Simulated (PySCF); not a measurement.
Isomers of C4H14N2OSi2.

All values: PBE0/pcSseg-1 (PySCF) at GFN2-xTB geometries, gas phase, one conformer each.

(1) Rank by the lowest Hirshfeld charge on any atom, lowest value first.
A. `[CH3:1][C:2](=[O:3])[NH:4][SiH2:5][CH2:6][N:7]([CH3:8])[SiH3:9]` with C1–C2–N4–Si5 -179°, C2–N4–Si5–C6 -65°, N4–Si5–C6–N7 -151°, Si5–C6–N7–C8 -63°
B. `[CH3:1][O:2]/[CH:3]=[CH:4]/[CH2:5][Si@@H:6]([NH2:7])[SiH2:8][NH2:9]` with C1–O2–C3–C4 0°, C3–C4–C5–Si6 101°, C4–C5–Si6–N7 58°, C5–Si6–N7–H -49° and 174°, C5–Si6–Si8–N9 -58°
C. `[CH3:1][CH2:2][Si@@:3]1([NH2:4])[CH2:5][O:6][CH2:7][SiH2:8][NH:9]1` with C1–C2–Si3–N4 -68°, C2–Si3–N4–H 46° and -177°, C2–Si3–C5–O6 168°, Si3–C5–O6–C7 -74°, C5–O6–C7–Si8 73°, O6–C7–Si8–N9 -45°
D. `[CH2:1]=[N:2][SiH2:3][Si@H:4]([O:5][CH3:6])[N:7]([CH3:8])[CH3:9]` with C1–N2–Si3–Si4 -119°, N2–Si3–Si4–O5 160°, Si3–Si4–O5–C6 57°, Si3–Si4–N7–C8 145°

(2) Rank by dipole moment, highest first.
A. `[CH3:1][CH2:2][Si@@:3]1([NH2:4])[CH2:5][O:6][CH2:7][SiH2:8][NH:9]1` with C1–C2–Si3–N4 -68°, C2–Si3–N4–H 46° and -177°, C2–Si3–C5–O6 168°, Si3–C5–O6–C7 -74°, C5–O6–C7–Si8 73°, O6–C7–Si8–N9 -45°
B. `[CH3:1][O:2]/[CH:3]=[CH:4]/[CH2:5][Si@@H:6]([NH2:7])[SiH2:8][NH2:9]` with C1–O2–C3–C4 0°, C3–C4–C5–Si6 101°, C4–C5–Si6–N7 58°, C5–Si6–N7–H -49° and 174°, C5–Si6–Si8–N9 -58°
C. `[CH3:1][C:2](=[O:3])[NH:4][SiH2:5][CH2:6][N:7]([CH3:8])[SiH3:9]` with C1–C2–N4–Si5 -179°, C2–N4–Si5–C6 -65°, N4–Si5–C6–N7 -151°, Si5–C6–N7–C8 -63°
D. `[CH3:1]/[N:2]=[CH:3]/[CH2:4][CH2:5][Si@@H:6]([NH2:7])[O:8][SiH3:9]` with N2–C3–C4–C5 123°, C3–C4–C5–Si6 66°, C4–C5–Si6–N7 -85°, C5–Si6–N7–H 170° and -52°, C5–Si6–O8–Si9 -41°

(3) Rank by the highest IAO charge on any atom, highest value first.
A. `[CH3:1][C:2](=[O:3])[NH:4][SiH2:5][CH2:6][N:7]([CH3:8])[SiH3:9]` with C1–C2–N4–Si5 -179°, C2–N4–Si5–C6 -65°, N4–Si5–C6–N7 -151°, Si5–C6–N7–C8 -63°
B. `[CH3:1][O:2]/[CH:3]=[CH:4]/[CH2:5][Si@@H:6]([NH2:7])[SiH2:8][NH2:9]` with C1–O2–C3–C4 0°, C3–C4–C5–Si6 101°, C4–C5–Si6–N7 58°, C5–Si6–N7–H -49° and 174°, C5–Si6–Si8–N9 -58°
C. `[CH3:1][CH2:2][Si@@:3]1([NH2:4])[CH2:5][O:6][CH2:7][SiH2:8][NH:9]1` with C1–C2–Si3–N4 -68°, C2–Si3–N4–H 46° and -177°, C2–Si3–C5–O6 168°, Si3–C5–O6–C7 -74°, C5–O6–C7–Si8 73°, O6–C7–Si8–N9 -45°
D. `[CH2:1]=[N:2][SiH2:3][Si@H:4]([O:5][CH3:6])[N:7]([CH3:8])[CH3:9]` with C1–N2–Si3–Si4 -119°, N2–Si3–Si4–O5 160°, Si3–Si4–O5–C6 57°, Si3–Si4–N7–C8 145°

Results:

(1) C (-0.336 e), B (-0.322 e), A (-0.263 e), D (-0.224 e).

(2) C (2.85 D), B (2.61 D), D (1.98 D), A (1.13 D).

(3) C (+1.239 e), D (+0.996 e), A (+0.869 e), B (+0.755 e).

All values together:

| SMILES | μ (D) | HOMO (eV) | LUMO (eV) | lowest IAO charge (e) | highest IAO charge (e) | lowest Hirshfeld charge (e) | highest Hirshfeld charge (e) |
| --- | --- | --- | --- | --- | --- | --- | --- |
| C=N[SiH2][Si@H](OC)N(C)C | 1.03 | -6.11 | -0.89 | -0.638 (O) | +0.996 (Si) | -0.224 (N) | +0.358 (Si) |
| CC(=O)N[SiH2]CN(C)[SiH3] | 2.85 | -6.08 | 0.33 | -0.606 (N) | +0.869 (Si) | -0.263 (O) | +0.360 (Si) |
| C/N=C/CC[Si@@H](N)O[SiH3] | 1.98 | -6.82 | 0.27 | -0.887 (O) | +1.236 (Si) | -0.314 (N) | +0.447 (Si) |
| CC[Si@@]1(N)COC[SiH2]N1 | 1.13 | -6.26 | 0.66 | -0.939 (N) | +1.239 (Si) | -0.336 (N) | +0.435 (Si) |
| CO/C=C/C[Si@@H](N)[SiH2]N | 2.61 | -6.13 | 0.03 | -0.843 (N) | +0.755 (Si) | -0.322 (N) | +0.301 (Si) |

Conformers: `[CH2:1]=[N:2][SiH2:3][Si@H:4]([O:5][CH3:6])[N:7]([CH3:8])[CH3:9]` with C1–N2–Si3–Si4 -119°, N2–Si3–Si4–O5 160°, Si3–Si4–O5–C6 57°, Si3–Si4–N7–C8 145°; `[CH3:1][C:2](=[O:3])[NH:4][SiH2:5][CH2:6][N:7]([CH3:8])[SiH3:9]` with C1–C2–N4–Si5 -179°, C2–N4–Si5–C6 -65°, N4–Si5–C6–N7 -151°, Si5–C6–N7–C8 -63°; `[CH3:1]/[N:2]=[CH:3]/[CH2:4][CH2:5][Si@@H:6]([NH2:7])[O:8][SiH3:9]` with N2–C3–C4–C5 123°, C3–C4–C5–Si6 66°, C4–C5–Si6–N7 -85°, C5–Si6–N7–H 170° and -52°, C5–Si6–O8–Si9 -41°; `[CH3:1][CH2:2][Si@@:3]1([NH2:4])[CH2:5][O:6][CH2:7][SiH2:8][NH:9]1` with C1–C2–Si3–N4 -68°, C2–Si3–N4–H 46° and -177°, C2–Si3–C5–O6 168°, Si3–C5–O6–C7 -74°, C5–O6–C7–Si8 73°, O6–C7–Si8–N9 -45°; `[CH3:1][O:2]/[CH:3]=[CH:4]/[CH2:5][Si@@H:6]([NH2:7])[SiH2:8][NH2:9]` with C1–O2–C3–C4 0°, C3–C4–C5–Si6 101°, C4–C5–Si6–N7 58°, C5–Si6–N7–H -49° and 174°, C5–Si6–Si8–N9 -58°.

Time and hardware: 5 timed runs behind this (PBE0/pcSseg-1 NMR shielding; inputs of 23 atoms) needed 52 to 93 s of wall time each (median 62 s), on one thread of various Arm Neoverse and Intel Xeon processors. The hosts were shared, so the times are rough.
